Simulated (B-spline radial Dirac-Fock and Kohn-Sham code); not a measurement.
## Internal conversion coefficients of No at 49.9 keV

Z = 102 (nobelium), transition energy 49.9 keV. Calculated with an atomic code on a B-spline grid, using a Dirac-Hartree-Slater potential of the neutral atom with a Latter tail (no hole, which puts coefficients of high multipoles low close above an edge), finite nucleus with surface currents. The K shell is not open to conversion at this energy. Subshells that would emit electrons below 1 keV are left out.

```
subshell  electron energy (keV)     E2     E3      E4        E5     M2
      L1                  20.62   15.1    312    3080     23900   2000
      L2                  21.47    349  13900  206000  2.08e+06    130
      L3                  28.02    255   9420  159000  1.94e+06    874
      M1                  42.25   5.07    172    3180     49200    593
      M2                  42.66   98.1   5420  138000  2.67e+06   49.5
      M3                  44.21   75.5   3270   72700  1.23e+06    270
      M4                  44.86   1.31    341   89200  6.24e+06   5.51
      M5                  45.16  0.596    609   91700  5.28e+06  0.176
   total                           868  37500  937000  2.70e+07   4280
```

Question: For a pure E4 transition, what fraction of decays emits a photon?

Answer: 1/(1 + α) = 1.07e-06 with the total α = 937000; the total includes the outer subshells that are not listed.
